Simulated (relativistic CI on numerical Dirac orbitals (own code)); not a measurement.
Computed by Dirac-Coulomb-Breit CI, separate exchange-only KLI orbitals for each configuration, QED by a radiative potential, unscaled Slater integrals (own radial code, finite nucleus).

The strongest absorption lines from the ground level of an ion, among the configurations computed and to levels below about 214 eV (vacuum wavelength in nm, gf): 5.9998 (0.13), 6.8376 (1.5), 6.9865 (0.93), 7.1440 (0.74), 7.1993 (0.35), 7.2576 (0.37), 7.4346 (0.19), 7.5327 (0.19).

Problem. Which ion is it?
A. Rf28+
B. Rf30+
C. Rf32+
D. Bh33+

Solution. B. Rf30+ has 74 electrons and the ground level 5s2.5p6.5d6 3F_4; the strongest line goes to 5s2.5p6.5d5.5f 3G°_5. The pattern of lines fixes the number of electrons, and along that sequence the line energies rise steadily with the charge (about as its square where n changes within one kind of shell, about linearly where n is kept but much faster in heavy ions where fine structure, which grows about as Z⁴, sets the gap, and irregularly where shells cross), which fixes Z. Configurations outside the model, such as inner-shell arrays, can give stronger lines. At this charge energies of transitions that change n are usually good to better than 1 %, and those within a shell (Δn = 0) to a few per cent. Terms inside the open d or f shell come out 10 to 20 % too wide with unscaled integrals.

LS names give the leading component of a level, which can be under half, so a name can repeat, a term be missing and a line seem to break the LS rules.

Run time: the run behind this took 2.8 s on one thread (processor not recorded).
